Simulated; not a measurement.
A set of 12 reactions (substitution), with CCSD(T)/CBS values in kJ/mol:

```json
{"reaction": "`C[CH]([AlH2])CO` + NH₃ → `C[CH]([AlH2])CN` + H₂O", "ΔE": "-8.9"}
{"reaction": "`CC(C)[O][GaH][Cl]` + `[NH2][AlH2]` → `CC(C)[NH][AlH2]` + `[OH][GaH][Cl]`", "ΔE": "-8.0"}
{"reaction": "`CC(C)=[Se]` + `FC1NCO1` → `CN1COC1F` + `CC=[Se]`", "ΔE": "39.0"}
{"reaction": "`C#CCCF` + `COC(=O)O` → `C#CCOC(=O)OC` + `CF`", "ΔE": "62.3"}
{"reaction": "`BN[SiH2]C=C` + HI → `C=CI` + `BN[SiH3]`", "ΔE": "48.0"}
{"reaction": "`B/C=C(\\C)S` + H₂Se → `C/C(S)=C\\[SeH]` + BH₃", "ΔE": "86.8"}
{"reaction": "`C=CC1=C[SiH2]1` + `CCCCO` → `C=COCCCC` + `C1=C[SiH2]1`", "ΔE": "41.1"}
{"reaction": "`C=CCC(F)Cl` + `[SiH3]S` → `C=CCS[SiH3]` + `FCCl`", "ΔE": "26.3"}
{"reaction": "`CC(C)CC(C)C` + `[OH][GeH]([F])[F]` → `C[O][GeH]([F])[F]` + `CCCC(C)C`", "ΔE": "63.6"}
{"reaction": "`FC([SiH3])[SeH]` + H₂S → `FC([SiH3])S` + H₂Se", "ΔE": "3.9"}
{"reaction": "`C[CH](Cl)[GeH3]` + `[OH][Sn][SH]` → `C[S][Sn][OH]` + `Cl[CH2][GeH3]`", "ΔE": "24.0"}
{"reaction": "`C=C(O)Br` + `OCF` → `C=C(O)OCF` + HBr", "ΔE": "-6.8"}
```

Calculated with an electronic-structure code (gas phase, PBE0-D4/def2-TZVP geometries, no zero-point term in ΔE). CBS: MP2 limit from def2 TZ/QZ plus the TZ coupled-cluster correction, frozen cores. This one scheme is used for every species. Double bonds are as drawn, so ΔE can hold a change between cis and trans. Functionals use def2-TZVPP. B3LYP here is the variant with VWN-RPA as its local correlation; programs differ in this. def2 core potentials past Kr. For Br, Ga, Ge, I, Se, Sn outer-core shells are correlated without core-valence functions, which leaves a few kJ/mol of doubt a bond. Scalar relativity is left out up to krypton. Each species was taken in one conformer, which may not be the lowest.

(1) Give the mean, mean absolute and largest difference (level minus CCSD(T)/CBS, kJ/mol) for: PBE-D4, r2SCAN-D4, B3LYP-D4, ωB97X-V, B2PLYP, PBE, r2SCAN, B3LYP, HF/def2-TZVPP, MP2/def2-TZVPP, CCSD/def2-TZVPP, CCSD(T)/def2-TZVPP, HF/def2-QZVPP, CCSD/CBS(def2). (Best estimate.)

The largest T1 diagnostic in the set is 0.017, for `[OH][Sn][SH]` (customary mark 0.02).

CCSD(T)/CBS is a level of theory with its own doubt, and the functionals carry their triple-zeta basis error, so these figures describe this set and don't rank the functionals.

Results:

(1) The program gave:
```tsv
level	mean	mean absolute	largest
PBE-D4	-0.5	4.0	13.2
r2SCAN-D4	0.5	4.0	15.1
B3LYP-D4	-1.4	4.5	-10.5
ωB97X-V	-1.5	4.0	-10.2
B2PLYP	-0.5	2.6	-7.8
PBE	-0.1	4.8	16.4
r2SCAN	0.6	4.0	15.8
B3LYP	-0.8	4.5	-14.5
HF/def2-TZVPP	-1.4	6.4	-17.9
MP2/def2-TZVPP	0.7	2.7	5.6
CCSD/def2-TZVPP	0.1	2.3	4.9
CCSD(T)/def2-TZVPP	-0.2	1.7	3.0
HF/def2-QZVPP	-1.7	6.3	-18.5
CCSD/CBS(def2)	0.2	1.0	-2.3
```

Wall times of runs on species here (2 to 23 atoms): PBE-D4/def2-TZVPP single point (47 runs), 0.2 to 11 s each on 2 to 4 threads, plus one NVIDIA H100 GPU for 5 of the runs; r2SCAN-D4/def2-TZVPP single point (47 runs), 0.45 to 12 s each on 2 to 4 threads, plus one NVIDIA H100 GPU for 5 of the runs; MP2/def2-QZVPP single point (37 runs), 4.3 to 48 s each on 2 to 4 threads, plus one NVIDIA H100 GPU for 5 of the runs; CCSD(T)/def2-TZVPP single point (47 runs), 0.3 s to 17 min each on 2 to 4 threads, plus one NVIDIA H100 GPU for 6 of the runs. They ran on various AMD EPYC, Arm Neoverse and Intel Xeon processors (where recorded). Some hosts and some GPUs were shared, so the times are rough. The program was a development build.
